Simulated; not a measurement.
Reaction (ligand exchange at a Ga–N bond): `NC[NH][GaH][Cl]` + CH₃SH → `C[S][GaH][Cl]` + `NCN`

Computed with an electronic-structure code on PBE0-D4/def2-TZVP structures; ΔE is electronic, products minus reactants. CBS: MP2 limit from def2 TZ/QZ plus the TZ coupled-cluster correction, frozen cores. This one scheme is used for every species. DFT in def2-TZVPP. B3LYP here is the variant with VWN-RPA as its local correlation; programs differ in this. For Ga outer-core shells are correlated without core-valence functions, which leaves a few kJ/mol of doubt a bond. Scalar relativity is left out up to krypton. Each species was taken in one conformer, which may not be the lowest.

Problem. Is it downhill or uphill in electronic energy at CCSD(T)/CBS, and by how much? (Estimate.)

Solution. The program gave: Downhill: ΔE = -39.1 kJ/mol.

Problem. What do these levels give: r2SCAN-D4, PBE0-D4, ωB97X-V, ωB97M-V, r2SCAN, PBE0, B3LYP, MP2/def2-TZVPP, CCSD(T)/def2-TZVPP, MP2/def2-QZVPP, HF/CBS(def2), CCSD/CBS(def2)? (An estimate is asked.)

Solution. The program gave: r2SCAN-D4 -44.3, PBE0-D4 -47.0, ωB97X-V -39.3, ωB97M-V -41.9, r2SCAN -44.4, PBE0 -46.3, B3LYP -40.5, MP2/def2-TZVPP -37.0, CCSD(T)/def2-TZVPP -36.0, MP2/def2-QZVPP -38.2, HF/CBS(def2) -38.7, CCSD/CBS(def2) -38.3 kJ/mol.

Largest T1 diagnostic among the species: 0.013.

In def2-TZVPP, CCSD(T) changes the Hartree–Fock value by +4.5 kJ/mol (the triples alone add −0.8 kJ/mol) and MP2 changes it by +3.6 kJ/mol.

Wall times of runs on species here (6 to 11 atoms): PBE0-D4/def2-TZVPP single point (4 runs), 0.35 to 3.4 s each; B97M-V/def2-TZVPP single point (3 runs), 0.9 to 9.5 s each; MP2/def2-QZVPP single point (3 runs), 14 to 24 s each; CCSD(T)/def2-TZVPP single point (4 runs), 1.4 s to 4.1 min each. They ran on 2 to 4 threads of various Arm Neoverse and Intel Xeon processors (where recorded). Some hosts were shared, so the times are rough. The program was a development build.
